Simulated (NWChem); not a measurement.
Isomers of C2H3ClO2Si, each optimised at PBE0/def2-SVP with NWChem, gas phase unless a solvent is named. Flexible species stand in one conformer each, which need not be the lowest.  Relative energies count from the lowest isomer at each level and are electronic, without zero-point energy, on those geometries.

A: O=C1OC[Si@H]1Cl
B: C1O[SiH](Cl)OC=1
C: O=C1C[Si@@H](Cl)O1

| quantity | A | B | C |
|---|---|---|---|
| relative energy, PBE0/def2-SVP (kcal/mol) | 40.9 | 0.0 | 2.3 |
| relative energy, PBE/def2-TZVP (kcal/mol) | 40.9 | 0.0 | 3.3 |
| relative energy, BLYP/def2-TZVP (kcal/mol) | 43.1 | 0.0 | 6.0 |
| orbital gap (eV), PBE0/def2-SVP | 6.52 | 7.17 | 8.08 |
